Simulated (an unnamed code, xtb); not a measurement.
PBE against CCSD(T) for BH2, multiplicity 2. Each level is taken at its own relaxed geometries (xtb for GFN1-xTB, GFN2-xTB; the unnamed code for the rest; where no basis is named, def2-TZVP; correlated levels with the program's default frozen cores; DFT functionals carry a dispersion term only where D3 is named; B3LYP without a tag has the VWN-RPA local term).

The structure compared is the lowest at CCSD(T) among those that both levels reach and that pass the checks made (modes over 15 cm⁻¹, clear bonding, no singlet with degenerate open orbitals and, where defined, T1 under 0.022 for singlets or 0.03 for open shells and <S²> within 0.1 of the pure value). Its geometry at CCSD(T):

```xyz
3

B      0.2209     0.0000     0.0000
H     -0.2918     0.0000     1.0748
H     -0.2918     0.0000    -1.0748
```
Charge 0, spin multiplicity 2.

```tsv
quantity	GFN1-xTB	GFN2-xTB	B3LYP/6-31G*	LDA/6-31G*	PBE	MP2	CCSD(T)	PBE − CCSD(T)
mean B–H bond (Å)	1.191	1.159	1.193	1.207	1.198	1.186	1.191	+0.007
highest mode (cm⁻¹)	2528	2774	2772	2695	2698	2818	2764	-66
harmonic zero-point energy (kcal/mol)	8.65	9.06	9.16	8.82	8.82	9.30	9.12	-0.30
```

The ab initio and DFT runs are unrestricted. Only some starts were tried; other isomers or loose complexes may lie lower. Modes are matched by rank, not by symmetry. 

CCSD(T) is a level with limits of its own, so these are differences from it and not errors. Differences are taken before rounding.
Like structures have the same bonds, angles within 12° and torsions within 30°; open shells and d-metal species must also agree within 0.045 Å and 12 % in the top mode, and such a diatomic may not be both longer by over 0.015 Å and stiffer by over 3 % at one level, to screen out the grossest mismatches of electronic state.
GFN1-xTB, GFN2-xTB: This xTB method has no spin polarisation; the multiplicity only sets the occupations.
Bonds are judged by distance (1.2 times the sum of covalent radii, 1.32 for bridging hydrogen, 1.5 where pieces are held stiffly; atoms across a flat four-ring of two O, N, S or halogen bridges, and doubly bridged s-block atoms, are not joined).
